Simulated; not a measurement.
Geometry optimisation, DFT PBE, scalar-relativistic, plane waves, PAW.

Input:

```yaml
accuracy: low
crystal:
  lattice:
    - [7.15309, 0.0, 0.0]
    - [0.0, 7.15309, 0.0]
    - [0.0, 0.0, 7.15309]
  atoms:
    - { symbol: O, position: [0.976043, 0.1073922, 0.6652084] }
    - { symbol: H, position: [0.946936, 0.1212487, 0.5336967] }
    - { symbol: H, position: [1.0695135, 0.0094617, 0.6679297] }
    - { symbol: O, position: [0.270071, 0.2102119, 0.9132534] }
    - { symbol: H, position: [0.3451186, 0.3229168, 0.9132971] }
    - { symbol: H, position: [0.3583076, 0.1120905, 0.943602] }
    - { symbol: O, position: [0.6068826, 0.0483938, 0.1042015] }
    - { symbol: H, position: [0.6900958, 0.0853523, 0.0039809] }
    - { symbol: H, position: [0.6441137, -0.0786767, 0.1325117] }
    - { symbol: O, position: [0.1497147, 0.7341891, 0.10523] }
    - { symbol: H, position: [0.1458398, 0.8357694, 0.0157818] }
    - { symbol: H, position: [0.269746, 0.6755773, 0.0830561] }
    - { symbol: O, position: [0.7479675, 0.3010173, 0.2563013] }
    - { symbol: H, position: [0.8219534, 0.3761428, 0.341253] }
    - { symbol: H, position: [0.6235397, 0.3535333, 0.2660141] }
    - { symbol: O, position: [0.8430168, 0.4050233, 0.7207519] }
    - { symbol: H, position: [0.8144312, 0.5158954, 0.7930346] }
    - { symbol: H, position: [0.8657134, 0.4522654, 0.5959016] }
    - { symbol: O, position: [0.4119873, 0.2527926, 0.4185845] }
    - { symbol: H, position: [0.2986765, 0.2894946, 0.3541782] }
    - { symbol: H, position: [0.4334842, 0.1256738, 0.3771932] }
    - { symbol: O, position: [0.5874199, 0.6650204, 0.7369656] }
    - { symbol: H, position: [0.5330511, 0.6298847, 0.6180368] }
    - { symbol: H, position: [0.7087142, 0.7153382, 0.7039452] }
    - { symbol: O, position: [0.6463167, 0.5936484, 0.1161495] }
    - { symbol: H, position: [0.54413, 0.6811964, 0.1312413] }
    - { symbol: H, position: [0.7567397, 0.6720107, 0.1153412] }
    - { symbol: O, position: [0.9666026, 0.7288933, 0.5617219] }
    - { symbol: H, position: [1.0286053, 0.6225565, 0.6181374] }
    - { symbol: H, position: [0.8642578, 0.6739962, 0.4921058] }
    - { symbol: Zn, position: [0.3171237, 0.767826, 0.4585797] }
    - { symbol: Cl, position: [0.9516759, 0.9369637, 0.3194051] }
    - { symbol: Cl, position: [0.9991407, 0.3716954, 0.9996807] }
basis:
  ecutwfc: 420.0
kpoints:
  mp_grid: { grid: [1, 1, 1] }
hamiltonian:
  xc: pbe
scf:
  occupations: { method: fermi_dirac, width: 0.02 }
  lower_state_search: "off"
relax:
  f_tol: 0.3
  max_steps: 15
  adjacent_minimum: "off"
output:
  write_density: true
  write_potential: true
  elf: true
  volumetric_format: npy
```

Launched with:

```bash
$ dft run input.yaml --threads 1 --pin off --max-ram 3072MiB --backend cpu --events-out ev --progress --plain --runs-dir out
```

Task: Where does it end, and by what steps?

Result: The run ended unconverged. Limits of this set-up: coarse k mesh, low accuracy level. After 14 steps the energy has fallen by 12.305 eV; Zn31 moved furthest, 1.85 Å. Joined: O10–Zn31, O28–Zn31, Zn31–Cl32, Zn31–Cl33.

```tsv
step	energy less start (eV)	largest force component (eV/Å)	accepted
0	0.0000	1.909	yes
1	-1.7678	1.632	yes
2	-2.8556	2.305	yes
3	-3.9155	1.942	yes
4	-4.7813	1.189	yes
5	-5.5255	1.113	yes
6	-6.2809	1.846	yes
7	-7.1717	2.493	yes
8	-8.1324	2.247	yes
9	-9.2459	1.333	yes
10	-10.1467	1.556	yes
11	-10.8761	1.335	yes
12	-11.4486	1.110	yes
13	-11.8984	0.901	yes
14	-12.3050	0.980	yes
```

```xyz
33
Lattice="7.1531 0.0000 0.0000 0.0000 7.1531 0.0000 0.0000 0.0000 7.1531" Properties=species:S:1:pos:R:3
O 6.851 0.259 4.986
H 6.727 0.521 4.058
H 7.781 0.514 5.176
O 2.347 1.172 6.026
H 2.216 2.110 6.222
H 2.930 0.847 6.752
O 4.385 0.178 0.323
H 5.040 0.600 -0.265
H 4.867 0.114 1.173
O 2.047 5.494 0.581
H 1.332 6.011 0.153
H 2.145 4.700 0.018
O 5.231 2.234 2.728
H 6.043 2.376 2.193
H 4.547 2.776 2.281
O 5.947 3.073 5.188
H 5.253 3.595 5.633
H 5.544 2.695 4.356
O 2.491 2.087 2.992
H 1.853 2.016 2.252
H 3.132 1.370 2.851
O 3.765 5.032 5.060
H 3.892 4.510 4.247
H 4.426 5.747 5.002
O 4.459 4.384 0.992
H 4.157 5.251 0.652
H 5.426 4.485 1.000
O 7.654 4.642 4.149
H 7.080 3.891 4.596
H 7.002 5.410 4.144
Zn 0.957 4.730 2.222
Cl 6.763 6.590 2.004
Cl 7.619 2.981 8.098
```

Run time: 65 s on 1 thread of Arm Neoverse V1, with other jobs on the host, peak memory 0.42 GiB.
